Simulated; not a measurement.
Bk II, 96 electrons, occupied as [Rn] 5f9 7s1 (the NIST ground configuration).

All-electron calculation, Dirac Kohn-Sham, PBEsol, spin-unpolarised, spherical densities, point nucleus; open shells are shared between the two j in proportion to 2j + 1. Program: a radial shooting solver on a logarithmic mesh with Libxc functionals.

Energy parts (eV):
| part | energy |
|---|---|
| total | -876783.63 |
| kinetic | 1111842.80 |
| electron-nucleus | -2298311.85 |
| Hartree | 323871.84 |
| exchange-correlation | -14186.41 |

Orbitals (lengths in bohr, moments of r in powers of bohr):
orbital     occ.  eigenvalue (eV)      <r>  small-component weight
1s1/2          2        -131975.0  0.01257                1.45e-01
2s1/2          2        -25158.80  0.05194                3.45e-02
2p1/2          2        -24290.72  0.04176                3.46e-02
2p3/2          4        -19290.72  0.05271                2.86e-02
3s1/2          2        -6460.468   0.1356                1.19e-02
3p1/2          2        -6067.785   0.1271                1.19e-02
3p3/2          4        -4899.578   0.1467                1.01e-02
3d3/2          4        -4294.784   0.1261                9.98e-03
3d5/2          6        -4065.525   0.1318                9.55e-03
4s1/2          2        -1699.622   0.2934                4.42e-03
4p1/2          2        -1520.402   0.2909                4.31e-03
4p3/2          4        -1207.646   0.3289                3.62e-03
4d3/2          4        -927.7054   0.3235                3.41e-03
4d5/2          6        -871.3811   0.3345                3.25e-03
4f5/2          6        -502.5228   0.3190                2.91e-03
4f7/2          8        -487.1973   0.3243                2.84e-03
5s1/2          2        -390.1824   0.6013                1.50e-03
5p1/2          2        -317.9211   0.6217                1.39e-03
5p3/2          4        -239.0844   0.7023                1.14e-03
5d3/2          4        -134.2392   0.7743                9.32e-04
5d5/2          6        -122.5307   0.8023                8.76e-04
5f5/2    3.85714         -10.8146    1.217                4.29e-04
5f7/2    5.14286          -9.3549    1.267                4.04e-04
6s1/2          2         -60.7872    1.331                3.59e-04
6p1/2          2         -39.7172    1.490                2.84e-04
6p3/2          4         -27.5532    1.761                2.01e-04
6d3/2          0          -6.9585    2.910                6.93e-05
6d5/2          0          -6.3653    3.104                5.99e-05
7s1/2          1          -9.2589    3.607                4.56e-05
7p1/2          0          -5.8456    4.503                2.83e-05
7p3/2          0          -4.8123    5.207                2.20e-05

The highest occupied level is 7s1/2 at -9.259 eV. For comparison, the ionisation energy in NIST's Atomic Spectra Database is 11.9 eV (semi-empirical). In exact Kohn-Sham theory the highest level is minus the ionisation energy, but local and semilocal functionals leave it too shallow, through self-interaction and a potential that decays too fast; potentials with the right tail come closer. Summed over all electrons, <r^2> = 70.43 bohr^2, which gives a Langevin (diamagnetic) susceptibility term of -55.8 x 10^-6 cm^3/mol.

Beside tabulated values, note that spin-unpolarised runs miss the spin-polarisation part of the exchange energy of open shells.

Cost: the run behind this took 0.24 s on one thread (processor not recorded).
